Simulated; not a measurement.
`[CH3][GeH]([CH3])[CH3]` + `N#CCBr` → `[CH3][Ge]([CH3])([CH3])[C]#N` + `CBr`  (formal exchange of groups at a Ge–H bond)

Calculated with an electronic-structure code (gas phase, PBE0-D4/def2-TZVP geometries, no zero-point term in ΔE). CCSD(T)/CBS adds triple-zeta CCSD(T) − MP2 to the extrapolated MP2 energy (def2 sets, frozen cores). DFT in def2-TZVPP. B3LYP here is the variant with VWN-RPA as its local correlation; programs differ in this. For Br, Ge outer-core shells are correlated without core-valence functions, which leaves a few kJ/mol of doubt a bond. Scalar relativity is left out up to krypton.

CCSD(T)/CBS gives -18.7 kcal/mol.

(1) Another level gave -17.9 kcal/mol. Which?
A. B3LYP/def2-TZVPP
B. PBE/def2-TZVPP
C. SCS-MP2/def2-TZVPP
D. BHLYP/def2-TZVPP

Largest T1 diagnostic among the species: 0.011.

## Answers

(1) D. BHLYP -17.9, SCS-MP2/def2-TZVPP -19.2, PBE -15.2, B3LYP -16.8 kcal/mol.

Leaving LDA and LC-ωPBE aside and taking each functional with its dispersion term where it has one, the values, not all of them listed here, spread over 3.1 kcal/mol, from BHLYP-D4 to revPBE-D4. LDA lies +2.2 kcal/mol from PBE without D4. In def2-TZVPP, CCSD(T) changes the Hartree–Fock value by +0.9 kcal/mol (the triples alone add +0.0 kcal/mol) and MP2 changes it by +0.8 kcal/mol. From BLYP to BHLYP (50 % exact exchange), in def2-TZVPP and without D4, ΔE moves by −1.9 kcal/mol.

CCSD(T)/CBS has its own doubt, a few kJ/mol and more with outer-core shells, so smaller differences from it don't rank the levels.

Wall times of runs on species here (5 to 15 atoms): revPBE-D4/def2-TZVPP single point (4 runs), 1.3 to 7 s each on 2 to 4 threads; PBE0-D4/def2-TZVP vibrational analysis (4 runs), 26 s to 6 min each on 2 to 4 threads, plus one NVIDIA H100 GPU for one of the runs. They ran on Arm Neoverse V1 or Intel Xeon Platinum 8488C (where recorded). Some hosts and some GPUs were shared with other jobs. The program was a development build.
